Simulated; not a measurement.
The numbers below are computed, except where a source is named.
Bh X, 98 electrons, occupied as [Rn] 5f12.

Code: a radial shooting solver on a logarithmic mesh with Libxc functionals. Model: Dirac Kohn-Sham, PBE, spin-unpolarised, spherical densities, finite nucleus; open shells fill j = l - 1/2 first; Fermi nuclear charge, rms radius 5.97 fm (estimated from 0.836 A^(1/3) + 0.57 fm).

Energy parts (hartree):
total: -41772.1115
kinetic: 56844.7624
electron-nucleus: -112612.8531
Hartree: 14631.4193
exchange-correlation: -635.4402

Orbitals (lengths in bohr, moments of r in powers of bohr; r(max) is where P^2 peaks; r(90%) holds 90 % of the orbital's charge):
orbital,occ.,eigenvalue (hartree),r(max),<1/r>,r(90%)
1s1/2,2,-6224.822,0.005945,166.1,0.0202
2s1/2,2,-1241.140,0.03779,43.79,0.0706
2p1/2,2,-1206.582,0.02538,44.11,0.0600
2p3/2,4,-898.2490,0.03652,27.22,0.0767
3s1/2,2,-331.7459,0.1081,15.53,0.172
3p1/2,2,-315.1296,0.09875,15.52,0.164
3p3/2,4,-241.3684,0.1204,11.02,0.195
3d3/2,4,-215.3152,0.09142,10.92,0.173
3d5/2,6,-202.0010,0.09685,10.19,0.181
4s1/2,2,-95.71619,0.2393,6.639,0.356
4p1/2,2,-87.73107,0.2338,6.549,0.355
4p3/2,4,-67.10375,0.2739,5.016,0.412
4d3/2,4,-54.61551,0.2600,4.847,0.410
4d5/2,6,-51.12660,0.2706,4.586,0.426
4f5/2,6,-34.69709,0.2229,4.365,0.411
4f7/2,8,-33.69082,0.2274,4.267,0.419
5s1/2,2,-27.25857,0.4802,3.053,0.699
5p1/2,2,-23.79177,0.4864,2.947,0.719
5p3/2,4,-18.09063,0.5632,2.356,0.835
5d3/2,4,-13.01486,0.5867,2.150,0.908
5d5/2,6,-12.17949,0.6091,2.044,0.945
6s1/2,2,-8.26858,0.9624,1.363,1.42
6p1/2,2,-7.05041,1.015,1.265,1.53
5f5/2,6,-6.29247,0.6714,1.661,1.18
5f7/2,6,-6.12813,0.6843,1.622,1.20
6p3/2,4,-5.81681,1.186,1.038,1.77
6d3/2,0,-4.25934,1.368,0.8699,2.10
6d5/2,0,-4.11294,1.420,0.8364,2.17
7s1/2,0,-3.71374,1.920,0.6782,2.71

The highest occupied level is 6p3/2 at -158.28 eV. For comparison, the ionisation energy in NIST's Atomic Spectra Database is 178 eV (theoretical). In exact Kohn-Sham theory the highest level is minus the ionisation energy, but local and semilocal functionals leave it too shallow, through self-interaction and a potential that decays too fast; potentials with the right tail come closer. Summed over all electrons, <r^2> = 31.18 bohr^2, which gives a Langevin (diamagnetic) susceptibility term of -24.7 x 10^-6 cm^3/mol. The density falls to 0.001 e/bohr^3 at r = 2.56 bohr.

Beside tabulated values, note that spin-unpolarised runs miss the spin-polarisation part of the exchange energy of open shells.

Cost: the run behind this took 0.16 s (wall time) on one thread (processor not recorded).
